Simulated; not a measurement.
Computed with an electronic-structure code on PBE0-D4/def2-TZVP structures; ΔE is electronic, products minus reactants. CCSD(T)/CBS adds triple-zeta CCSD(T) − MP2 to the extrapolated MP2 energy (def2 sets, frozen cores). Functionals use def2-TZVPP. B3LYP here is the variant with VWN-RPA as its local correlation; programs differ in this. One conformer a species, not always the lowest.

Consider the redistribution: `[OH][Al]1[CH2][NH]1` + `BCC[SiH2]Cl` → `[BH2][Al]1[CH2][NH]1` + `OCC[SiH2]Cl`.

(1) Is it downhill or uphill in electronic energy at CCSD(T)/CBS, and by how much? (An estimate is asked.)

(2) What do these levels give: LDA (SPW92), r2SCAN-D4, BHLYP-D4, PBE, B3LYP, r2SCAN0, BHLYP, LC-ωPBE, RPA@PBE/def2-TZVPP, HF/def2-SVP, CCSD/def2-SVP, HF/def2-TZVPP? (An estimate is asked.)

(3) What do rigid-rotor, harmonic-oscillator terms from PBE0-D4/def2-TZVP frequencies (298.15 K, 1 bar) make of the CCSD(T)/CBS value? (Estimate.)

Largest T1 diagnostic among the species: 0.016.

## Answers

(1) The program gave: Uphill: ΔE = +227.9 kJ/mol.

(2) The calculation gave: LDA (SPW92) 207.4, r2SCAN-D4 222.5, BHLYP-D4 228.7, PBE 202.4, B3LYP 219.3, r2SCAN0 226.7, BHLYP 227.0, LC-ωPBE 223.9, RPA@PBE/def2-TZVPP 213.3, HF/def2-SVP 211.2, CCSD/def2-SVP 208.5, HF/def2-TZVPP 224.7 kJ/mol.

(3) The calculation gave: ΔZPE = +3.1 kJ/mol, ΔH = +231.9 kJ/mol, ΔS = 15 J/(mol·K), ΔG = +227.4 kJ/mol. Modes under 50 cm⁻¹ make the entropy rough.

Leaving LDA and LC-ωPBE aside and taking each functional with its dispersion term where it has one, the values, not all of them listed here, spread over 25.1 kJ/mol, from revPBE-D4 to BHLYP-D4. LDA lies +5.0 kJ/mol from PBE without D4. From r2SCAN to r2SCAN0 (25 % exact exchange), in def2-TZVPP and without D4, ΔE moves by +4.7 kJ/mol.

Wall-clock times of runs on species here (8 to 13 atoms): revPBE-D4/def2-TZVPP single point (4 runs), 1.7 to 13 s each; LC-wPBE/def2-TZVPP single point (4 runs), 2.3 to 17 s each; CCSD(T)/def2-SVP single point (4 runs), 1.9 to 27 s each; PBE0-D4/def2-TZVP vibrational analysis (4 runs), 87 s to 8.7 min each. They ran on 2 to 4 threads of Arm Neoverse V1 or Arm Neoverse V2 (where recorded). Some hosts were shared, so the times are rough. The program was a development build.
